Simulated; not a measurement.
Reactions of C3H8OSi, SMILES `OC1([SiH3])CC1`.

Gas-phase electronic energies from the program, PBE0-D4/def2-TZVP geometries. CBS: MP2 limit from def2 TZ/QZ plus the TZ coupled-cluster correction, frozen cores. This one scheme is used for every species. DFT in def2-TZVPP. Elements past krypton have def2 core potentials. For Te outer-core shells are correlated without core-valence functions, which leaves a few kJ/mol of doubt a bond. One conformer a species, not always the lowest.

```csv
reaction,CCSD(T)/CBS(def2) (eV)
`OC1([SiH3])CC1` + `O[Si]1(Cl)CO1` → `[SiH3]O[Si]1(Cl)CO1` + `OC1CC1`,-1.14
`OC1([SiH3])CC1` + `OC[TeH]` → `[SiH3]OC[TeH]` + `OC1CC1`,?
`OC1([SiH3])CC1` + `C[SiH](N)S` → `C[SiH](S)N[SiH3]` + `OC1CC1`,-0.67
`OC1([SiH3])CC1` + `OC1=CC1` → `[SiH3]OC1=CC1` + `OC1CC1`,?
`OC1([SiH3])CC1` + `[F][AlH][SH]` → `[F][AlH][S][SiH3]` + `OC1CC1`,-0.70
`OC1([SiH3])CC1` + `N[SiH](N)O` → `N[SiH](N)O[SiH3]` + `OC1CC1`,-1.16
```

Q: Fill in the missing values. (An estimate is asked.)

A: Computed: `OC1([SiH3])CC1` + `OC[TeH]` → `[SiH3]OC[TeH]` + `OC1CC1`: -0.96 eV; `OC1([SiH3])CC1` + `OC1=CC1` → `[SiH3]OC1=CC1` + `OC1CC1`: -0.93 eV.

Largest T1 diagnostic: 0.012, for `[F][AlH][S][SiH3]`.

Wall-clock times of runs on species here: CCSD(T)/def2-TZVPP single point (14 runs), 3.2 s to 5 min each. They ran on 2 to 4 threads of various AMD EPYC, Arm Neoverse and Intel Xeon processors (where recorded), plus one NVIDIA H100 GPU for 2 of the runs. Some shared hosts and GPUs; development build.
